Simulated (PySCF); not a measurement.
Q: What does the PBE0-D3(BJ)/def2-SVP structure of [OsCp(CO)2(CNH)]+, `[NH+]#[C-]->[Os+2]1234(<-[C-]#[O+])(<-[C-]#[O+])<-[cH]5[cH]->1[cH]->2[cH-]->3[cH]->45` look like in three dimensions? (Charge +1 and singlet state.)

A: 
```
atom  x, y, z in Å
Os1    0.0873    0.2261   -0.4552
C2     0.8305   -0.9507    1.3404
C3    -0.5983   -0.9562    1.3725
C4    -1.0574    0.3820    1.5072
C5     0.1007    1.2346    1.5811
C6     1.2543    0.4132    1.4857
H7     1.4774   -1.8250    1.2878
H8    -1.2329   -1.8395    1.2961
H9    -2.0962    0.7001    1.5877
H10    0.0940    2.3155    1.7190
H11    2.2872    0.7605    1.5222
C12    1.6404    0.3830   -1.5647
O13    2.5972    0.4798   -2.1709
C14   -0.7685    1.6592   -1.3955
O15   -1.2898    2.5363   -1.8964
C16   -0.6794   -1.0719   -1.7058
N17   -1.1502   -1.8735   -2.4061
H18   -1.5528   -2.5565   -3.0272
```

Any rigid rotation of these coordinates is as good. Atoms count from 1 in this order. The 8 C–Os bonds span 1.915 Å (Os1–C12) to 2.282 Å (Os1–C3), a spread of 0.367 Å. The C–C distances run from 1.419 Å (C5–C6) to 1.440 Å (C4–C5), a spread of 0.021 Å. Os1 (osmium bonded to 8 C) has angles from 36.3° to 157.2°.

Bonds between heavy atoms (Å): Os1–C2 2.272, Os1–C3 2.282, Os1–C4 2.277, Os1–C5 2.272, Os1–C6 2.272, Os1–C12 1.915, Os1–C14 1.916, Os1–C16 1.959, C2–C3 1.429, C2–C6 1.436, C3–C4 1.421, C4–C5 1.440, C5–C6 1.419, C12–O13 1.137, C14–O15 1.137, C16–N17 1.164.

The calculation used PBE0-D3(BJ)/def2-SVP geometry optimisation, gas phase, def2 core potentials past Kr (PySCF).

Point group: near Cs, missed by 0.40 Å at most; the miss may be what the optimiser left on a soft mode. PBE0-D3(BJ)/def2-SVP frequencies: not computed here. Torsions: Os1–C2–C3–Os1 0°, Os1–C2–C6–Os1 0°, Os1–C3–C4–Os1 0°, Os1–C4–C5–Os1 0°, Os1–C5–C6–Os1 0°.

Time: 11 min; peak memory 1.1 GiB. Hardware: an Arm Neoverse V1 with one thread (shared host). That covers the optimisation of the geometry.
